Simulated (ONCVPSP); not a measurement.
## Scattering properties, ONCV potential for Ac

```
Element                 : actinium
Generator               : ONCVPSP 4.0.1
Type                    : optimised norm-conserving Vanderbilt (ONCV)
Functional              : LDA (Perdew-Zunger)
Relativity              : scalar-relativistic
Frozen core             : [Xe] 4f14 5d10
Valence charge          : 11
Reference configuration : 6s2 6p6 6d1 7s1.5 (charge +0.5)
Partial waves           : 6s+7s: rc 2.35 bohr, ncon 4, nbas 8, qcut 5.1 1/bohr, 2 projectors; 6p: rc 2.00 bohr, ncon 3, nbas 7, qcut 4.8 1/bohr, 2 projectors, debl 3 Ha; 6d: rc 4.00 bohr, ncon 3, nbas 8, qcut 4.3 1/bohr, 2 projectors, debl 3.3 Ha; f scattering state at 0.44 Ha: rc 3.70 bohr, ncon 3, nbas 6, qcut 3.1 1/bohr, 1 projector
Local potential         : polynomial inside 1.50 bohr (lpopt 1, dvloc0 4 Ha)
Core correction         : Teter function fitted to the true core (icmod 2), fcfact 0.35
```

In the f channel the program set the typed energies aside and used -0.104 Ha.

The phase is arctan(r·R′/R) of the radial function R(r), unwrapped; energies in Ha, scanned from -3 to 5 Ha. A pole is an energy at which the radial function vanishes at the test radius. The pseudo phase is shifted by a multiple of π to meet the all-electron one at the reference energy, and phase errors are pseudo minus all-electron; the curves can meet again beyond the range given. Levels narrower than the energy grid can be missing from the lists of poles.

**Question.** For each channel, where are the poles, and over which energies does the pseudopotential scatter like the atom?

**Answer.**

| channel | radius (bohr) | reference energy (Ha) | poles, all-electron | poles, pseudo | unbroken range about the reference energy with phases within 0.05 rad | phase error 1 Ha above the reference energy (rad) |
| --- | --- | --- | --- | --- | --- | --- |
| s | 2.38 | -0.24 | -1.27, 3.80 | -1.27, 2.77, 3.95 | below 2.7 | -0.006 |
| p | 2.03 | -0.85 | 0.82 | 0.82 | below 3.6 | -0.000 |
| d | 4.06 | -0.18 | -0.01, 1.49, 3.84 | -0.01, 1.46, 3.80 | below 0.4 | -0.016 |
| f | 3.75 | -0.10 | -0.06, 1.17, 3.25 | -0.05, 1.62, 3.51 | -0.1 to 0.0 | +0.407 |

Note: no bound ghost flagged; GHOST(+) flagged for s at 77.1 eV.

Phases in the f channel:

```
E (Ha)  all-electron  pseudo
 -2.98         1.449   1.447
 -2.54         1.438   1.436
 -2.10         1.423   1.420
 -1.66         1.402   1.399
 -1.22         1.369   1.366
 -0.78         1.307   1.307
 -0.34         1.094   1.116
  0.10        -1.992  -1.875
  0.54        -4.211  -2.864
  0.98        -4.643  -4.314
  1.42        -4.799  -4.604
  1.86        -5.229  -6.013
  2.30        -7.574  -7.726
  2.74        -7.773  -7.796
  3.18        -7.845  -7.833
  3.62        -7.904  -7.861
  4.06        -8.006  -7.887
  4.50        -9.011  -7.918
  4.94       -10.803  -7.968
```

Time and hardware: the ONCVPSP run behind this took 6.4 s (wall time) on one thread (processor not recorded).
